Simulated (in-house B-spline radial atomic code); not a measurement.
# U II (U+): [Rn] (5f5/2)3 7s2

Level of theory: Dirac-Hartree-Fock, average of the jj configuration, Fermi nucleus of rms radius 5.8571 fm; calculated with a radial B-spline atomic code at the basis-set limit.

Effective charges: Z_r = [3n² - l(l+1)]/(2<r>) from the radius, Z_e = n√(-2ε) from the energy, and Slater's rules. Values are occupation-weighted means over j. An effective charge above Z reflects the relativistic contraction of the inner shells.

```csv
shell,electrons,ε (eV),<r> (bohr),Z_r,Z_e,Slater
1s,2,-116450,0.01366,109.82,92.51,91.70
2s,2,-21943,0.05653,106.14,80.32,87.85
2p,6,-18579,0.05263,95.01,73.91,87.85
3s,2,-5628.9,0.147,91.81,61.02,80.75
3p,6,-4666.8,0.1505,83.08,55.56,80.75
3d,10,-3682,0.1385,75.84,49.35,70.85
4s,2,-1485.1,0.3198,75.04,41.79,64.25
4p,6,-1161.4,0.3418,67.30,36.96,64.25
4d,10,-789.81,0.357,58.82,30.48,52.85
4f,14,-414.23,0.3544,50.78,22.07,41.45
5s,2,-349.7,0.6721,55.80,25.35,34.35
5p,6,-245.59,0.7499,48.67,21.24,34.35
5d,10,-120.37,0.8875,38.87,14.87,20.85
6s,2,-65.435,1.493,36.17,13.16,11.70
6p,6,-37.121,1.808,29.32,9.91,11.70
5f,3,-17.121,1.397,22.55,5.61,13.30
7s,2,-11.36,3.878,18.95,6.40,3.85
```

The least bound orbital is 7s1/2 at -11.36 eV, and it is also the most diffuse (<r> = 3.878 bohr). The part-filled 5f shell lies below the filled 7s shell in orbital energy.

For the 1s electron the small component carries 12.7 % of the norm, the zero-frequency Breit interaction raises the level by 510.8 eV, self-energy by 350 eV, and vacuum polarisation lowers it by 87.19 eV.

The density falls to 0.001 bohr⁻³ at 5.088 bohr; Σ<r²> = 86.598 bohr² gives, by the non-relativistic formula and without the paramagnetism of open shells, a Langevin diamagnetic susceptibility of -68.58×10⁻⁶ cm³/mol.

Cost: the calculation behind this took 1.7 s of wall time on one thread (processor not recorded).
